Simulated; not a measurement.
The einsteinium ion Es2+, 97 electrons, occupied as [Rn] 5f11 (the NIST ground configuration). All-electron calculation, scalar-relativistic Kohn-Sham, HCTH/407, spin-polarised, spherical densities, point nucleus; open shells are filled with parallel spins first (spin-orbit coupling, left out, can overturn this in heavy ions). Program: a radial shooting solver on a logarithmic mesh with Libxc functionals.

Local quantities along the radius. ELF = 1/(1 + alpha^2) is the electron localisation function; alpha = (tau - tau_W)/tau_unif compares the Pauli kinetic energy density with that of the uniform gas (summed over spins); -r V(r) is the screened charge that the Kohn-Sham potential of spin up presents (atomic units). tau is taken from the large components.

r (bohr),ELF,alpha,-r V(r)
0.0008106,1.000,0.01733,98.42
0.001107,1.000,0.02071,98.19
0.001525,0.999,0.02594,97.88
0.002083,0.999,0.03411,97.46
0.002846,0.998,0.04814,96.91
0.00392,0.994,0.07537,96.14
0.005355,0.983,0.1311,95.15
0.007315,0.937,0.2600,93.85
0.01007,0.747,0.5825,92.11
0.01376,0.425,1.163,89.92
0.0188,0.348,1.369,87.19
0.02589,0.580,0.8509,83.68
0.03537,0.746,0.5828,79.43
0.04833,0.612,0.7962,74.30
0.06655,0.350,1.362,68.07
0.09092,0.573,0.8639,61.11
0.1242,0.679,0.6882,53.40
0.1711,0.333,1.415,44.91
0.2337,0.579,0.8525,36.50
0.3192,0.680,0.6868,28.50
0.4396,0.302,1.521,21.21
0.6006,0.585,0.8415,15.23
0.8206,0.555,0.8955,10.24
1.13,0.443,1.121,6.569
1.544,0.536,0.9298,4.409
2.109,0.381,1.275,3.230
2.904,0.067,3.735,2.623
3.968,0.002,21.09,2.477
5.421,0.000,223.2,2.036

On this mesh the ELF has minima near r = 0.016, 0.067, 0.17, 0.44, 1.1 bohr, which separate the shells, and maxima near 0.035 (0.75), 0.11 (0.69), 0.27 (0.71), 0.70 (0.64), 1.5 (0.54).

Timing: the calculation behind this took 0.54 s of wall time on one thread (processor not recorded).
